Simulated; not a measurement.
S3+, 13 electrons, occupied as [Ne] 3s1.5 3p1 3d0.5 (fractional occupations, a model configuration).

Method: Dirac Kohn-Sham, HCTH/407, spin-unpolarised, spherical densities, finite nucleus; open shells fill j = l - 1/2 first; Fermi nuclear charge, rms radius 3.2611 fm; computed with a radial shooting solver on a logarithmic mesh with Libxc functionals.

Energy parts (hartree):
| part | energy |
|---|---|
| total | -396.21543 |
| kinetic | 397.85859 |
| electron-nucleus | -924.98726 |
| Hartree | 155.41155 |
| exchange-correlation | -24.49831 |

Orbitals (lengths in bohr, moments of r in powers of bohr; <r^-3> diverges for s and p1/2; r(90%) holds 90 % of the orbital's charge):
| orbital | occ. | eigenvalue (hartree) | <r^2> | <r^-3> | r(90%) |
|---|---|---|---|---|---|
| 1s1/2 | 2 | -90.04057 | 0.01265 | - | 0.173 |
| 2s1/2 | 2 | -9.43767 | 0.2696 | - | 0.745 |
| 2p1/2 | 2 | -7.45392 | 0.2385 | - | 0.727 |
| 2p3/2 | 4 | -7.40695 | 0.2407 | 81.57 | 0.730 |
| 3s1/2 | 1.5 | -1.95716 | 2.619 | - | 2.24 |
| 3p1/2 | 1 | -1.51912 | 3.150 | - | 2.49 |
| 3p3/2 | 0 | -1.51423 | 3.167 | 8.557 | 2.49 |
| 3d3/2 | 0.5 | -0.91390 | 4.678 | 0.5315 | 3.14 |
| 3d5/2 | 0 | -0.91362 | 4.682 | 0.5297 | 3.14 |

The highest occupied level is 3d3/2 at -24.869 eV. The configuration is held as typed, so some empty levels lie below it. The density falls to 0.001 e/bohr^3 at r = 3.27 bohr. Summed over all electrons, <r^2> = 11.42 bohr^2, which gives a Langevin (diamagnetic) susceptibility term of -9.05 x 10^-6 cm^3/mol.

Time and hardware: the calculation behind this needed 0.08 s on one thread (processor not recorded).
